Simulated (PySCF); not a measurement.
# InMe2(acac): computed shieldings and shifts

InMe2(acac), C7H13InO2, point group C1.

Geometry:
| atom | x (Å) | y (Å) | z (Å) |
| --- | --- | --- | --- |
| In1 | 1.365 | -0.109 | 1.158 |
| C2 | 0.719 | 0.170 | 3.188 |
| H3 | 0.158 | 1.114 | 3.256 |
| H4 | 1.563 | 0.205 | 3.890 |
| H5 | 0.051 | -0.657 | 3.471 |
| C6 | 3.169 | -0.454 | 0.045 |
| H7 | 2.904 | -0.780 | -0.971 |
| H8 | 3.796 | -1.224 | 0.515 |
| H9 | 3.750 | 0.478 | -0.024 |
| O10 | 0.328 | 1.433 | 0.007 |
| C11 | -0.646 | 1.295 | -0.791 |
| C12 | -1.108 | 2.563 | -1.455 |
| C13 | -1.310 | 0.092 | -1.095 |
| C14 | -1.025 | -1.179 | -0.561 |
| C15 | -1.856 | -2.352 | -1.005 |
| O16 | -0.118 | -1.453 | 0.279 |
| H17 | -1.950 | 2.409 | -2.141 |
| H18 | -1.397 | 3.287 | -0.677 |
| H19 | -0.263 | 3.008 | -2.003 |
| H20 | -2.130 | 0.151 | -1.809 |
| H21 | -2.654 | -2.075 | -1.703 |
| H22 | -2.292 | -2.836 | -0.118 |
| H23 | -1.196 | -3.095 | -1.480 |

GIAO calculations in PySCF 2.14 on the PBE0-D3(BJ)/def2-SVP structure: isolated species, scalar relativity only through the core potential, equivalent atoms averaged; basis pcSseg-1 (def2-TZVP on In).

**Question.** Give the isotropic shieldings (ppm) with KT2, PBE0.

**Answer.** 
```
                  atoms                         environment    KT2   PBE0
                O10/O16              oxygen bonded to C, In    5.5   -1.7
                C11/C14             carbon bonded to 2 C, O    1.7  -12.7
                    C13             carbon bonded to 2 C, H   86.4   81.8
                C12/C15             carbon bonded to C, 3 H  154.3  154.3
                  C2/C6            carbon bonded to In, 3 H  189.6  193.6
                    H20  hydrogen on a carbon bonded to 2 C  26.16  26.05
H17/H18/H19/H21/H22/H23    hydrogen on a carbon bonded to C  29.33  29.34
      H3/H4/H5/H7/H8/H9   hydrogen on a carbon bonded to In  31.18  31.36
     HOMO–LUMO gap (eV)                                   –   3.43   5.32
```

**Question.** And the chemical shifts, against references computed in the same way?

**Answer.** 
```tsv
atoms	nucleus, reference	KT2	PBE0
O10/O16	¹⁷O, H2O	325.2	336.3
C11/C14	¹³C, TMS	181.6	197.1
C13	¹³C, TMS	96.8	102.6
C12/C15	¹³C, TMS	28.9	30.1
C2/C6	¹³C, TMS	-6.4	-9.2
H20	¹H, TMS	5.02	5.22
H17/H18/H19/H21/H22/H23	¹H, TMS	1.85	1.92
```

**Question.** Which part of the shielding of O10/O16 depends on the functional?

**Answer.** Diamagnetic: KT2 409, PBE0 408 ppm; paramagnetic: KT2 -403, PBE0 -410 ppm. The diamagnetic part, set mainly by inner electrons, hardly moves; the paramagnetic part goes with low-lying magnetically allowed excitations and carries the spread.

In is described by an effective core potential, so it has no shielding of its own here; spin–orbit effects on the atoms bonded to it, which can be large, are absent, and the values of these neighbours are rough. Unscaled 17O shifts of doubly bonded oxygen tend to come out too high, by tens of ppm or more. Experimental scales use liquid or dissolved standards, which lie at an offset from isolated H2O (liquid H2O: subtract about 36 ppm).

Wall times with 23 atoms in the input: PBE0/pcSseg-1 In:def2-TZVP NMR shielding, 94 s; KT2/pcSseg-1 In:def2-TZVP NMR shielding, 1.7 min. They ran on one thread of Arm Neoverse V1. This isn't a like-for-like benchmark. The hosts were shared with other jobs, which can slow a run.
